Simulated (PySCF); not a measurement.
Someone meant to run PySCF with CASSCF(6,5)/STO-3G on ClGeI, singlet, geometry from GFN2-xTB (all electrons, no relativity).

PySCF was given this input:
```python
from pyscf import gto, scf, mcscf
import numpy

mol = gto.Mole()
mol.atom = '''
    Ge    0.505135    0.585676    1.055880
    Cl    1.335154    2.033409   -0.306759
    I    -0.733244   -1.005841   -0.539118
'''
mol.basis = 'sto-3g'
mol.charge = 0
mol.spin = 0
mol.verbose = 3
mol.build()

mf = scf.RHF(mol)
mf.kernel()
mc = mcscf.CASSCF(mf, 6, 5)
mc.fix_spin_(ss=0.0)
mc.kernel()
occ = numpy.linalg.eigvalsh(mc.fcisolver.make_rdm1(mc.ci, mc.ncas, mc.nelecas))[::-1]
ss = mc.fcisolver.spin_square(mc.ci, mc.ncas, mc.nelecas)[0]
print('natural occupations', occ.round(4), ' <S^2>', round(ss, 4))
```

Output, abridged:

```
converged SCF energy = -9357.10406651566
Traceback (most recent call last):
  File "input.py", line 20, in <module>
  File "site-packages/pyscf/mcscf/mc1step.py", line 870, in kernel
  File "site-packages/pyscf/mcscf/casci.py", line 875, in check_sanity
  File "site-packages/pyscf/mcscf/casci.py", line 825, in ncore
AssertionError
```

**Question.** What went wrong, and how is it mended?

**Answer.** The numbers of orbitals and electrons are swapped; PySCF takes orbitals first. The run stops with an error: `AssertionError`. Mend: CASSCF(mf, 5, 6).
```diff
 mf.kernel()
-mc = mcscf.CASSCF(mf, 6, 5)
+mc = mcscf.CASSCF(mf, 5, 6)
 mc.fix_spin_(ss=0.0)
```
The mended run converges to -9357.13381 Eh.
